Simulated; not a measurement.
Values are calculated unless marked as measured or tabulated.
Neutral californium, 98 electrons, occupied as [Hg] 5f10 6p5.75 7s2 7p0.25 (fractional occupations, a model configuration). Level of theory: Dirac Kohn-Sham, RPBE, spin-unpolarised, spherical densities, point nucleus; open shells fill j = l - 1/2 first (a radial shooting solver on a logarithmic mesh with Libxc functionals).

Normalised radial functions P(r) = r R(r) (large component), r in bohr:

r,5f5/2
0.001393,0.0000
0.001648,0.0000
0.001934,0.0000
0.002288,0.0000
0.002706,0.0000
0.003201,0.0000
0.003787,0.0000
0.00448,0.0000
0.005257,0.0000
0.006219,0.0000
0.007356,0.0001
0.008702,0.0001
0.01029,0.0003
0.01208,0.0005
0.01429,0.0008
0.0169,0.0014
0.02,0.0025
0.02365,0.0043
0.02776,0.0073
0.03284,0.0124
0.03884,0.0207
0.04595,0.0340
0.05436,0.0544
0.06379,0.0831
0.07546,0.1256
0.08926,0.1829
0.1056,0.2550
0.1249,0.3378
0.1478,0.4213
0.1734,0.4859
0.2051,0.5167
0.2426,0.4857
0.287,0.3747
0.3395,0.1796
0.3984,-0.0701
0.4713,-0.3649
0.5575,-0.6451
0.6595,-0.8606
0.7802,-0.9773
0.9156,-0.9906
1.083,-0.9195
1.281,-0.7920
1.516,-0.6398
1.793,-0.4877
2.104,-0.3581
2.489,-0.2464
2.944,-0.1617
3.483,-0.1015
4.12,-0.0603
4.873,-0.0334
5.719,-0.0175
6.765,-0.0081
8.003,-0.0034
9.467,-0.0012
11.2,-0.0004
13.14,-0.0001
15.55,0.0000
18.39,0.0000

5f5/2: eigenvalue -5.832 eV, 1 radial node at r = 0.382 bohr, <r> = 1.18 bohr, 90 % of the charge inside 1.91 bohr.

Run time: the calculation behind this took 0.26 s (wall time) on one thread (processor not recorded).
